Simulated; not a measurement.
Values are calculated unless marked as measured or tabulated.
Ionisation ladder of thorium, from Th LXVII to Th LXXXVIII. Each ion is in the ground configuration listed by NIST, and IE = E(next ion) - E(this ion). Code: a radial shooting solver on a logarithmic mesh with Libxc functionals. Model: scalar-relativistic Kohn-Sham, exchange-only LDA, spin-polarised, spherical densities, point nucleus; open shells are filled with parallel spins first (spin-orbit coupling, left out, can overturn this in heavy ions).

species,configuration,E (hartree),"IE, Delta-SCF (eV)",-e(HOMO) (eV),HOMO,<r> HOMO (bohr),"IE, NIST (eV)",kind,error (eV)
Th LXVII,[Ar] 3d6,-22014.0799,7703.4,7624.6,3d down,0.134,7650,theory,+53.4
Th LXVIII,[Ar] 3d5,-21730.9868,7918.0,7836.5,3d up,0.133,7810,theory,+108.0
Th LXIX,[Ar] 3d4,-21440.0050,8090.6,8008.6,3d up,0.132,8180,theory,-89.4
Th LXX,[Ar] 3d3,-21142.6798,8264.1,8181.7,3d up,0.132,8350,theory,-85.9
Th LXXI,[Ar] 3d2,-20838.9789,8438.3,8355.6,3d up,0.131,8550,theory,-111.7
Th LXXII,[Ar] 3d1,-20528.8762,8613.0,8530.0,3d up,0.130,8720,theory,-107.0
Th LXXIII,[Ar],-20212.3554,9463.4,9392.4,3p,0.145,9220,theory,+243.4
Th LXXIV,[Ne] 3s2 3p5,-19864.5831,9617.9,9547.3,3p down,0.145,9370,theory,+247.9
Th LXXV,[Ne] 3s2 3p4,-19511.1323,9769.9,9700.6,3p down,0.144,9540,theory,+229.9
Th LXXVI,[Ne] 3s2 3p3,-19152.0947,9968.7,9895.3,3p up,0.143,9690,theory,+278.7
Th LXXVII,[Ne] 3s2 3p2,-18785.7513,10126.3,10053.2,3p up,0.143,10790,theory,-663.7
Th LXXVIII,[Ne] 3s2 3p1,-18413.6173,10281.3,10209.5,3p up,0.142,10970,theory,-688.7
Th LXXIX,[Ne] 3s2,-18035.7850,11379.9,11314.0,3s,0.141,11340,theory,+39.9
Th LXXX,[Ne] 3s1,-17617.5820,11553.7,11486.8,3s up,0.141,11510,theory,+43.7
Th LXXXI,[Ne],-17192.9897,24999,24803,2p,0.0539,24060,theory,+938.8
Th LXXXII,[He] 2s2 2p5,-16274.3020,25417,25222,2p down,0.0536,24480,theory,+936.7
Th LXXXIII,[He] 2s2 2p4,-15340.2537,25826,25636,2p down,0.0534,24940,theory,+886.3
Th LXXXIV,[He] 2s2 2p3,-14391.1560,26382,26177,2p up,0.0530,25360,theory,+1021.5
Th LXXXV,[He] 2s2 2p2,-13421.6535,26810,26607,2p up,0.0528,29410,theory,-2599.9
Th LXXXVI,[He] 2s2 2p1,-12436.4018,27230,27032,2p up,0.0525,29970,theory,-2740.0
Th LXXXVII,[He] 2s2,-11435.7182,30772,30612,2s,0.0571,30680,theory,+91.8
Th LXXXVIII,[He] 2s1,-10304.8755,31212,31047,2s up,0.0569,31123,theory,+88.8

Reference values: NIST Atomic Spectra Database (exp. = measured, semi-emp. = semi-empirical, theory = theoretical value adopted there). Errors are taken from the NIST values before rounding. The ionisation energy per charge of the ion left behind rises most, in proportion, at Th LXXXI ([Ne]), from 144.42 to 308.63 eV. Open shells are spherical and high-spin; term and fine-structure splittings are not resolved. Spin-orbit splitting is averaged out at the scalar-relativistic level. Nuclear size, the Breit interaction and QED, all absent here, shift the 1s and 2s values of heavy ions.

Timing: 23 timed runs behind this took 0.04 to 0.15 s of wall time each (median 0.11 s), on one thread (processor not recorded).
